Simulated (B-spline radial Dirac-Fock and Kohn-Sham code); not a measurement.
Photoionisation of berkelium ions at Mg Kα (1253.6 eV)

These are calculated numbers from a radial atomic solver; the model is a relativistic central-field model (Hartree-Slater potential of the initial state, Latter tail, multipole expansion of the photon field, Dirac-Fock thresholds). Cross sections in kb; a dash marks an empty subshell or a threshold above the photon energy.

| ion | configuration | total | 4d5/2 | 4f5/2 | 4f7/2 | 5s | 5f5/2 |
| --- | --- | --- | --- | --- | --- | --- | --- |
| Bk | [Rn] 5f9 7s2 | 2152 | 312 | 597 | 769 | 14.1 | 32.4 |
| Bk²⁺ | [Rn] 5f9 | 2152 | 312 | 597 | 768 | 14.1 | 32.6 |
| Bk⁵⁺ | [Rn] 5f6 | 2145 | 311 | 597 | 769 | 14.1 | 25.8 |
| Bk⁷⁺ | [Rn] 5f4 | 2135 | 312 | 597 | 768 | 14.2 | 19.1 |
